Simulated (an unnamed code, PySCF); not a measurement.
Conformers of C4H4BrF (SMILES FC=C=CCBr), B3LYP-D3(BJ)/def2-TZVP minima.

A (charge 0, multiplicity 1):
```
atom    x (Å)    y (Å)    z (Å)
----  -------  -------  -------
F     -3.0100   0.6247   0.2023
C     -2.0790  -0.2080  -0.3220
C     -0.8656  -0.2703   0.1349
C      0.3654  -0.3549   0.5548
C      1.4666   0.4956   0.0280
Br     2.8134  -0.6223  -0.9097
H     -2.4646  -0.7988  -1.1422
H      0.6286  -1.0692   1.3302
H      2.0253   0.9820   0.8225
H      1.1202   1.2212  -0.6988
```

B (charge 0, multiplicity 1):
```tsv
atom	x (Å)	y (Å)	z (Å)
F	2.8389	0.3817	0.9470
C	2.0712	-0.1922	-0.0094
C	0.7970	-0.3820	0.1445
C	-0.4794	-0.5975	0.2622
C	-1.5945	0.3269	-0.1181
Br	-1.0135	2.0016	-0.9432
H	2.6376	-0.4571	-0.8921
H	-0.8214	-1.5411	0.6877
H	-2.2598	-0.1484	-0.8366
H	-2.1761	0.6084	0.7581
```

C (charge 0, multiplicity 1):
```xyz
10

F      2.7770    -0.2463     1.1880
C      2.1124     0.1628     0.0817
C      0.8848    -0.1837    -0.1604
C     -0.3484    -0.4998    -0.4396
C     -1.5176     0.3163    -0.0132
Br    -2.6636    -0.7151     1.2356
H      2.7177     0.7937    -0.5557
H     -0.5638    -1.3996    -1.0097
H     -2.1736     0.5570    -0.8452
H     -1.2251     1.2145     0.5184
```

The values were computed with the unnamed code; PySCF for the dispersion terms.

### Question
Order them by electronic energy (lowest first) at the level B2PLYP-D4/def2-TZVPP.

### Answer
A (0.00 kcal/mol), C (0.26 kcal/mol), B (1.80 kcal/mol)
